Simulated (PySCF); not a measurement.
Species: C8H8ClP.
Numbering: `[Cl:1][c:2]1[cH:3][c:4]([CH:5]2[CH2:6][CH2:7]2)[cH:8][cH:9][p:10]1` (hydrogens: H11 on C3; H12 on C5; H13, H14 on C6; H15, H16 on C7; H17 on C8; H18 on C9)

All values: PBE0/pcSseg-1 (PySCF, non-relativistic), on one gas-phase PBE0-D3(BJ)/def2-SVP geometry that isn't relaxed in the solvent. The solvent is an IEF-PCM continuum (cavity from Bondi-type radii × 1.2). The model holds no explicit solvent molecules, cavitation or dispersion.

Gas phase at PBE0/pcSseg-1: HOMO -6.80 eV, LUMO -1.68 eV, dipole 3.55 D.

Task: What does the continuum do to the energy, the frontier levels and the dipole at PBE0/pcSseg-1 in cyclohexane and acetonitrile?

Result: 
```json
{"solvent": "cyclohexane", "ε": "2.017", "E(solvent) − E(gas) (kcal/mol)": "-1.64", "polarisation term (kcal/mol)": "-1.76", "distortion of the solute (kcal/mol)": "0.12", "HOMO (eV)": "-6.78", "LUMO (eV)": "-1.67", "dipole (D)": "4.06"}
{"solvent": "acetonitrile", "ε": "35.69", "E(solvent) − E(gas) (kcal/mol)": "-4.33", "polarisation term (kcal/mol)": "-5.18", "distortion of the solute (kcal/mol)": "0.85", "HOMO (eV)": "-6.81", "LUMO (eV)": "-1.72", "dipole (D)": "4.88"}
```

Polarisation term: ½ Σ q·V over the induced surface charges. Distortion: the rise of the solute's own energy as its density leaves the gas-phase optimum. From cyclohexane to acetonitrile the lowering changes by a factor 2.64, Onsager's factor (ε − 1)/(2ε + 1) by 2.37 and ε itself by 17.7.

Task: Which radius a makes the point-dipole formula ΔE = −[(ε − 1)/(2ε + 1)]·μ²/a³ give the value in acetonitrile, with the gas-phase dipole?

Result: μ = 1.397 au and |ΔE| = 0.00690 Eh give a = 2.72 Å; the farthest nucleus lies 3.91 Å from the centroid of the nuclei, so such a sphere wouldn't even hold the nuclei. The formula assumes a rigid point dipole at the centre of a sphere.

Task: Which IAO charges (PBE0/pcSseg-1) respond most in acetonitrile (means over atoms taken as equivalent)?

Result: 
```
  atoms               environment  gas (e)  solvent (e)  change
    P10  phosphorus bonded to 2 C   +0.362       +0.324  -0.038
    H17         aromatic hydrogen   +0.148       +0.165  +0.017
    H11         aromatic hydrogen   +0.153       +0.168  +0.015
    H18         aromatic hydrogen   +0.167       +0.181  +0.014
    Cl1             aryl chlorine   -0.028       -0.042  -0.014
    H12          methine hydrogen   +0.146       +0.158  +0.012
     C2      aromatic C–Cl carbon   -0.222       -0.230  -0.008
H13/H16        methylene hydrogen   +0.153       +0.160  +0.007
```

Task: How do the nuclear quadrupole coupling constants eQVzz/h respond in acetonitrile?

Result: 
```csv
nucleus,Q (barn),gas (MHz),solvent (MHz),η gas,η solvent
35Cl at Cl1,-0.0817,-75.30,-73.82,0.09,0.09
```

Shape of the structure used: `[Cl:1][c:2]1[cH:3][c:4]([CH:5]2[CH2:6][CH2:7]2)[cH:8][cH:9][p:10]1`: C3–C4–C5–C6 -36°.

Timing: 3 timed runs behind this (PBE0/pcSseg-1 NMR shielding; inputs of 18 atoms) took 66 to 89 s of wall time each, on one thread of Intel Xeon Platinum 8488C. The hosts were shared with other jobs.
